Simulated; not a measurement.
Consider the ligand exchange at the Si–C bond: `C[SiH2]NCO` + NH₃ → `N[SiH2]NCO` + CH₄.

Computed with an electronic-structure code on PBE0-D4/def2-TZVP structures; ΔE is electronic, products minus reactants. CBS: MP2 limit from def2 TZ/QZ plus the TZ coupled-cluster correction, frozen cores. This one scheme is used for every species. Functionals use def2-TZVPP. Each species was taken in one conformer, which may not be the lowest.

```json
{"level": "r2SCAN-D4", "ΔE (kJ/mol)": "-66.0"}
{"level": "r2SCAN", "ΔE (kJ/mol)": "-66.2"}
{"level": "MP2/def2-TZVPP", "ΔE (kJ/mol)": "-67.3"}
{"level": "CCSD/CBS(def2)", "ΔE (kJ/mol)": "-66.5"}
```

What does CCSD(T)/CBS give? (An estimate is asked.)

Computed: -65.4 kJ/mol. The listed levels differ from it by -0.6, -0.8, -1.9, -1.1 kJ/mol.

Largest T1 diagnostic among the species: 0.011.

In def2-TZVPP, CCSD(T) changes the Hartree–Fock value by +9.3 kJ/mol (the triples alone add +1.0 kJ/mol) and MP2 changes it by +7.2 kJ/mol.

CCSD(T)/CBS has its own doubt, a few kJ/mol and more with outer-core shells, so smaller differences from it don't rank the levels.

Wall times of runs on species here (4 to 14 atoms): PBE0-D4/def2-TZVPP single point (4 runs), 0.25 to 3.9 s each; CCSD(T)/def2-TZVPP single point (4 runs), 0.55 s to 5.4 min each. They ran on 2 to 4 threads of various AMD EPYC, Arm Neoverse and Intel Xeon processors (where recorded). Some hosts were shared, and the program was a development build.
